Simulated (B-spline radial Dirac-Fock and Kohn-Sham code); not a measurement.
Form factor and incoherent scattering function of Lr³⁵⁺

System: the Lr³⁵⁺ ion, [Xe] 4f14.

Input of the calculation (task.json; shells as n, l, electrons):

```json
{"items": [{
  "Z": 103,
  "q": 35,
  "cfg": [[1, 0, 2], [2, 0, 2], [2, 1, 6], [3, 0, 2], [3, 1, 6], [3, 2, 10], [4, 0, 2], [4, 1, 6], [4, 2, 10], [4, 3, 14], [5, 0, 2], [5, 1, 6]],
  "A": 266,
  "rrms": 5.9465,
  "do": ["scatter"],
  "s": [0.0, 0.05, 0.1, 0.15, 0.2, 0.25, 0.3, 0.35, 0.4, 0.45, 0.5, 0.6, 0.7, 0.8, 0.9, 1.0, 1.1, 1.2, 1.4, 1.6, 1.8, 2.0, 2.5, 3.0, 3.5, 4.0, 5.0, 6.0],
  "pz": [0, 0.1, 0.2, 0.3, 0.4, 0.5, 0.6, 0.8, 1.0, 1.2, 1.4, 1.6, 1.8, 2.0, 2.5, 3.0, 4.0, 5.0, 7.0, 10.0, 15.0, 20.0, 30.0, 40.0, 60.0, 100.0],
  "hv_scatter": [10000, 20000, 30000, 50000, 100000, 200000, 500000, 1000000]
}]}
```

Launch: `python xray_run.py task.json out`

These are calculated numbers from a radial B-spline solver; the model is Dirac-Fock orbitals of the configuration average with a finite nucleus. f₀ is the Fourier transform of the spherical electron density, S the Waller-Hartree incoherent function, and s = sin θ/λ. The electron scattering factor follows from the Mott-Bethe formula f_e = 0.023934 Å⁻¹·(Z − f₀)/s².

```tsv
s (Å⁻¹)	f₀	S	f_e (Å)
0	68.000	0.000	–
0.05	67.890	0.094	336.126
0.1	67.563	0.373	84.814
0.15	67.025	0.825	38.268
0.2	66.285	1.434	21.969
0.25	65.355	2.179	14.416
0.3	64.252	3.035	10.304
0.35	62.994	3.979	7.816
0.4	61.601	4.988	6.193
0.45	60.093	6.043	5.071
0.5	58.491	7.127	4.261
0.6	55.094	9.334	3.185
0.7	51.568	11.548	2.512
0.8	48.051	13.734	2.055
0.9	44.647	15.869	1.724
1	41.430	17.927	1.474
1.1	38.440	19.881	1.277
1.2	35.695	21.710	1.119
1.4	30.919	24.985	0.880
1.6	26.991	27.844	0.711
1.8	23.767	30.436	0.585
2	21.132	32.856	0.490
2.5	16.575	38.375	0.331
3	13.964	43.185	0.237
3.5	12.206	47.112	0.177
4	10.687	50.148	0.138
5	8.013	54.395	0.091
6	6.208	57.326	0.064
```

f₀ starts at the number of electrons, 68, and has fallen to half at s ≈ 1.27 Å⁻¹. The sum of ⟨r²⟩ over the electrons is 5.960 bohr². For an ion f_e diverges as s goes to zero, because of the net charge.
